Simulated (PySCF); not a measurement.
## Correlation energy of Tc⁻ (technetium, charge -1)

[Kr] 4d6 5s2, high-spin 5D determinant. Computed with PySCF 2.14 in aug-cc-pwCVTZ-DK (11s10p8d4f3g, 136 functions), with the spin-free X2C one-electron Hamiltonian (Gaussian nucleus). Frozen: [Kr]; 8 electrons correlated.

```csv
level,correlation energy (mhartree)
CCSD,-179.80
(T),-11.30
CCSD(T),-191.10
```

Diagnostics: T1 = 0.12, D1 = 0.4806, largest double amplitude 0.086.

Q: Is a single reference adequate?

A: Not fully. T1 exceeds 0.03, a sign that the reference determinant is poor.
